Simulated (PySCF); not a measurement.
Isomers of C6H10ClFO, mass 152.040 u with the commonest isotopes. Method: PBE0/pcSseg-1 in PySCF (dipole) on a GFN2-xTB geometry, gas phase. One conformer each, none proved a minimum here; rigid rotors.

**Question.** Order these by dipole moment, largest first.
A. `[CH3:1][CH:2]([CH3:3])[C@@:4]([CH3:5])([F:6])[C:7](=[O:8])[Cl:9]` with C1–C2–C4–C5 177°, C2–C4–C7–O8 72°
B. `[CH3:1][CH:2]([CH3:3])[C@H:4]([F:5])[CH2:6][C:7](=[O:8])[Cl:9]` with C1–C2–C4–F5 177°, C2–C4–C6–C7 -80°, C4–C6–C7–O8 134°
C. `[CH3:1][CH:2]([CH3:3])[CH2:4][C@H:5]([F:6])[C:7](=[O:8])[Cl:9]` with C1–C2–C4–C5 -70°, C2–C4–C5–F6 -62°, C4–C5–C7–O8 -81°
D. `[F:1][C@@H:2]1[CH2:3][C@@H:4]([Cl:5])[CH2:6][CH2:7][CH2:8][O:9]1` with F1–C2–C3–C4 -56°, C2–C3–C4–Cl5 155°, C3–C4–C6–C7 40°, C4–C6–C7–C8 36°
E. `[CH3:1][CH2:2][C@@H:3]([CH3:4])[C@H:5]([F:6])[C:7](=[O:8])[Cl:9]` with C1–C2–C3–C4 172°, C2–C3–C5–F6 -63°, C3–C5–C7–O8 -64°

**Answer.** C (2.83 D), E (2.70 D), A (2.57 D), D (2.19 D), B (1.64 D).

**Question.** Order these by rotational constant A, largest first.
A. `[CH3:1][CH:2]([CH3:3])[C@@:4]([CH3:5])([F:6])[C:7](=[O:8])[Cl:9]` with C1–C2–C4–C5 177°, C2–C4–C7–O8 72°
B. `[F:1][C@@H:2]1[CH2:3][C@@H:4]([Cl:5])[CH2:6][CH2:7][CH2:8][O:9]1` with F1–C2–C3–C4 -56°, C2–C3–C4–Cl5 155°, C3–C4–C6–C7 40°, C4–C6–C7–C8 36°
C. `[CH3:1][CH:2]([CH3:3])[CH2:4][C@H:5]([F:6])[C:7](=[O:8])[Cl:9]` with C1–C2–C4–C5 -70°, C2–C4–C5–F6 -62°, C4–C5–C7–O8 -81°
D. `[CH3:1][CH:2]([CH3:3])[C@H:4]([F:5])[CH2:6][C:7](=[O:8])[Cl:9]` with C1–C2–C4–F5 177°, C2–C4–C6–C7 -80°, C4–C6–C7–O8 134°
E. `[CH3:1][CH2:2][C@@H:3]([CH3:4])[C@H:5]([F:6])[C:7](=[O:8])[Cl:9]` with C1–C2–C3–C4 172°, C2–C3–C5–F6 -63°, C3–C5–C7–O8 -64°

**Answer.** C (2520 MHz), E (2371 MHz), B (2101 MHz), D (1944 MHz), A (1780 MHz).

**Question.** Order these by rotational constant B, largest first.
A. `[CH3:1][CH:2]([CH3:3])[C@H:4]([F:5])[CH2:6][C:7](=[O:8])[Cl:9]` with C1–C2–C4–F5 177°, C2–C4–C6–C7 -80°, C4–C6–C7–O8 134°
B. `[CH3:1][CH2:2][C@@:3]([CH3:4])([CH2:5][F:6])[C:7](=[O:8])[Cl:9]` with C1–C2–C3–C4 177°, C2–C3–C5–F6 -55°, C2–C3–C7–O8 -122°
C. `[CH3:1][CH2:2][C@@H:3]([CH3:4])[C@H:5]([F:6])[C:7](=[O:8])[Cl:9]` with C1–C2–C3–C4 172°, C2–C3–C5–F6 -63°, C3–C5–C7–O8 -64°
D. `[F:1][C@@H:2]1[CH2:3][C@@H:4]([Cl:5])[CH2:6][CH2:7][CH2:8][O:9]1` with F1–C2–C3–C4 -56°, C2–C3–C4–Cl5 155°, C3–C4–C6–C7 40°, C4–C6–C7–C8 36°
E. `[CH3:1][CH:2]([CH3:3])[CH2:4][C@H:5]([F:6])[C:7](=[O:8])[Cl:9]` with C1–C2–C4–C5 -70°, C2–C4–C5–F6 -62°, C4–C5–C7–O8 -81°
F. `[CH3:1][CH:2]([CH3:3])[C@@:4]([CH3:5])([F:6])[C:7](=[O:8])[Cl:9]` with C1–C2–C4–C5 177°, C2–C4–C7–O8 72°

**Answer.** F (1094 MHz), D (1020 MHz), B (971.9 MHz), A (841.4 MHz), C (794.3 MHz), E (671.0 MHz).

| SMILES | point group | Ia (u·Å²) | Ib (u·Å²) | Ic (u·Å²) | κ | μa (D) | μb (D) | μc (D) |
| --- | --- | --- | --- | --- | --- | --- | --- | --- |
| CC(C)[C@H](F)CC(=O)Cl | C1 | 259.99 | 600.61 | 647.22 | -0.90 | 1.63 | 0.15 | 0.03 |
| F[C@@H]1C[C@@H](Cl)CCCO1 | C1 | 240.59 | 495.70 | 653.66 | -0.63 | 0.96 | 1.86 | 0.63 |
| CC[C@@](C)(CF)C(=O)Cl | C1 | 261.21 | 520.02 | 558.24 | -0.87 | 0.73 | 0.57 | 1.29 |
| CC(C)C[C@H](F)C(=O)Cl | C1 | 200.54 | 753.22 | 789.00 | -0.97 | 2.83 | 0.14 | 0.04 |
| CC(C)[C@@](C)(F)C(=O)Cl | C1 | 283.96 | 461.98 | 470.77 | -0.94 | 2.48 | 0.29 | 0.61 |
| CC[C@@H](C)[C@H](F)C(=O)Cl | C1 | 213.11 | 636.25 | 656.18 | -0.97 | 2.68 | 0.29 | 0.14 |

Timing: 6 timed runs behind this (PBE0/pcSseg-1 NMR shielding; inputs of 19 atoms) needed 31 s to 1.8 min of wall time each (median 71 s), on one thread of various Arm Neoverse and Intel Xeon processors (where recorded). Some hosts were shared with other jobs, which can slow a run.
